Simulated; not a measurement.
Results of a calculation; reference values are marked as such.
Sc+, 20 electrons, occupied as [Ar] 3d1 4s1 (the NIST ground configuration).

Code: a radial shooting solver on a logarithmic mesh with Libxc functionals. Model: scalar-relativistic Kohn-Sham, r2SCAN, spin-polarised, spherical densities, finite nucleus; open shells are filled with parallel spins first; meta-GGA in the generalised Kohn-Sham scheme; Fermi nuclear charge, rms radius 3.5459 fm.

Energy parts (eV):
| part | energy |
|---|---|
| total | -20789.936 |
| kinetic | 20949.001 |
| electron-nucleus | -49242.809 |
| Hartree | 8563.260 |
| exchange-correlation | -1059.389 |

Orbitals (lengths in bohr, moments of r in powers of bohr; r(90%) holds 90 % of the orbital's charge):
| orbital | occ. | eigenvalue (eV) | r(90%) |
|---|---|---|---|
| 1s up | 1 | -4423.392 | 0.130 |
| 1s down | 1 | -4423.369 | 0.130 |
| 2s up | 1 | -488.5033 | 0.532 |
| 2s down | 1 | -488.1902 | 0.532 |
| 2p up | 3 | -399.9896 | 0.506 |
| 2p down | 3 | -399.7355 | 0.505 |
| 3s up | 1 | -64.5152 | 1.61 |
| 3s down | 1 | -63.3603 | 1.61 |
| 3p up | 3 | -42.1303 | 1.80 |
| 3p down | 3 | -40.9352 | 1.79 |
| 3d up | 1 | -10.2262 | 3.02 |
| 3d down | 0 | -8.4772 | 2.92 |
| 4s up | 1 | -10.4225 | 4.86 |

The highest occupied level is 3d up at -10.226 eV. For comparison, the ionisation energy in NIST's Atomic Spectra Database is 12.800 eV (measured). In exact Kohn-Sham theory the highest level is minus the ionisation energy, but local and semilocal functionals leave it too shallow, through self-interaction and a potential that decays too fast; potentials with the right tail come closer. Spin moment in Bohr magnetons: 2. The density falls to 0.001 e/bohr^3 at r = 4.27 bohr. The spin density at the nucleus is 3.589 e/bohr^3 (1s 0.079, 2s -0.238, 3s 0.121, 4s 3.627). Summed over all electrons, <r^2> = 29.67 bohr^2, which gives a Langevin (diamagnetic) susceptibility term of -23.5 x 10^-6 cm^3/mol.

Time and hardware: the calculation behind this took 0.21 s on one thread (processor not recorded).
